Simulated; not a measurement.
Values are calculated unless marked as measured or tabulated.
Q: Species: Md2+. Configuration: [Rn] 5f13. Code: a radial shooting solver on a logarithmic mesh with Libxc functionals. Model: Dirac Kohn-Sham, PBE, spin-unpolarised, spherical densities, point nucleus; open shells fill j = l - 1/2 first. Some entries of the table are withheld. Estimate them.

orbital,occ.,eigenvalue (eV),<1/r> (bohr^-1),<r> (bohr)
1s1/2,2,-146256.8,148.2,0.01177
2s1/2,2,-28344.04,38.27,0.04853
2p1/2,2,-27390.38,(1),0.03875
2p3/2,4,-21220.18,(2),0.05031
3s1/2,2,-7367.627,13.71,0.1271
3p1/2,2,-6938.238,13.57,0.1188
3p3/2,4,-5481.717,10.21,0.1395
3d3/2,4,-4836.045,10.11,0.1196
3d5/2,6,-4559.101,9.508,0.1255
4s1/2,2,(3),(4),0.2741
4p1/2,2,-1785.425,5.742,0.2712
4p3/2,4,-1388.250,4.593,0.3103
4d3/2,4,-1084.661,4.421,0.3037
4d5/2,6,-1014.742,4.209,0.3148
4f5/2,6,-614.6725,(5),0.2971
4f7/2,8,-595.1352,(6),0.3024
5s1/2,2,-467.3757,2.665,0.5560
5p1/2,2,-385.6569,2.547,0.5725
5p3/2,4,-281.9994,2.104,0.6548
5d3/2,4,-164.6540,1.884,0.7144
5d5/2,6,-149.4315,1.798,0.7424
6s1/2,2,-76.5552,1.100,1.230
6p1/2,2,-52.3788,0.9721,1.372
6p3/2,4,-36.7229,0.7781,1.655
5f5/2,6,-21.2444,1.269,1.061
5f7/2,7,-19.0974,1.225,1.103

A: 
(1) 2p1/2 <1/r> (bohr^-1): 38.06
(2) 2p3/2 <1/r> (bohr^-1): 25.41
(3) 4s1/2 eigenvalue (eV): -1983.273
(4) 4s1/2 <1/r> (bohr^-1): 5.869
(5) 4f5/2 <1/r> (bohr^-1): 3.973
(6) 4f7/2 <1/r> (bohr^-1): 3.893

The run behind this took 0.22 s of wall time on one thread (processor not recorded).
